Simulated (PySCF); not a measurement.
These are B3LYP-D3(BJ)/def2-TZVP // M06-2X/def2-TZVP run with PySCF 2.14.0 values and carry that method's errors. All species are isolated molecules in the gas phase. One relaxed conformer stands for a flexible species; it need not be the lowest. B3LYP has the VWN-RPA correlation part, as in Gaussian. Delta-SCF ions had no search for a lower state. Excitations are Tamm–Dancoff values on a coarser integration grid. The basis has no diffuse functions, so Rydberg states are missing or too high.

Reference species (SMILES): `OC1C=C1` (H–O–C–C torsion 97°) (neutral, multiplicity 1).

- HOMO = -7.24 eV
- vertical ionisation energy (Delta-SCF) = 9.92 eV
- T1 excitation (TDA) = 4.66 eV
- HOMO–LUMO gap = 7.00 eV

Changed species: `C=C1CO1`.

Task: Predict the effect on the HOMO, vertical ionisation energy (Delta-SCF), T1 excitation (TDA) and HOMO–LUMO gap.

Result: the HOMO increases by 0.42 eV, to -6.82 eV; the vertical ionisation energy (Delta-SCF) decreases by 0.48 eV, to 9.44 eV; the T1 excitation (TDA) hardly moves; the HOMO–LUMO gap rises by 0.30 eV, to 7.30 eV.
